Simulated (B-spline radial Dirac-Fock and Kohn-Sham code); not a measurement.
## Energy-loss ionisation edge L2 of Cl

System: the Cl atom in the configuration [Ne] 3s2 3p5. Model: the first Born approximation with generalised oscillator strengths from a Dirac-Hartree-Slater potential (longitudinal and transverse terms; continuum final states only, so no white lines or fine structure). Program: a radial finite-basis atomic code. The edge is taken at 202.0 eV (tabulated value).

Input file task.json (cfg lists n, l and occupation; rrms is the nuclear radius in fm):

```json
{"items": [{
  "Z": 17,
  "q": 0,
  "cfg": [[1, 0, 2], [2, 0, 2], [2, 1, 6], [3, 0, 2], [3, 1, 5]],
  "A": 35,
  "rrms": 3.3654,
  "do": "eels",
  "beams": [[60, 5], [60, 20], [60, 100], [80, 20], [100, 10], [100, 20], [100, 100], [120, 5], [120, 50], [200, 50], [200, 100], [300, 5], [300, 10], [300, 50]],
  "edges": {"L2": 202.0}
}]}
```

Run with: `python xray2_run.py task.json out`

Generalised oscillator strength df/dE of the whole subshell in 10⁻³ per eV, against momentum transfer:

```csv
q (1/a₀),6 eV above,15 eV above,20 eV above,125 eV above
0.0400,14.6,12.5,11.2,5.58
0.0527,14.6,12.5,11.2,5.58
0.0695,14.6,12.4,11.2,5.58
0.0916,14.6,12.4,11.2,5.58
0.121,14.6,12.4,11.1,5.58
0.159,14.6,12.4,11.1,5.58
0.210,14.5,12.4,11.1,5.58
0.277,14.4,12.3,11.0,5.58
0.365,14.3,12.2,11.0,5.58
0.481,14.0,12.0,10.8,5.58
0.634,13.6,11.7,10.5,5.59
0.836,12.9,11.2,10.1,5.59
1.10,11.9,10.4,9.43,5.57
1.45,10.2,9.12,8.37,5.52
1.91,8.10,7.38,6.87,5.33
2.52,5.61,5.28,5.01,4.85
3.33,3.28,3.20,3.10,3.85
4.39,1.57,1.58,1.56,2.40
5.78,0.609,0.629,0.630,1.10
7.62,0.192,0.202,0.205,0.371
10.0,0.0493,0.0527,0.0539,0.0971
13.2,0.00997,0.0108,0.0111,0.0196
17.5,0.00156,0.00170,0.00177,0.00303
23.0,0.000189,0.000208,0.000217,0.000359
30.3,1.78e-05,1.96e-05,2.05e-05,3.30e-05
40.0,1.31e-06,1.45e-06,1.52e-06,2.39e-06
```

As q goes to zero the values tend to the optical oscillator strength. At 125 eV above the edge the largest value on this grid is at q = 0.634 per a₀; a free electron at rest would take up the loss of 327 eV at q = 4.90 per a₀, where the Bethe ridge forms once the loss is well above the edge energy.

Values without a named source are computed, but for edge energies of neutral atoms, which are taken from tables.
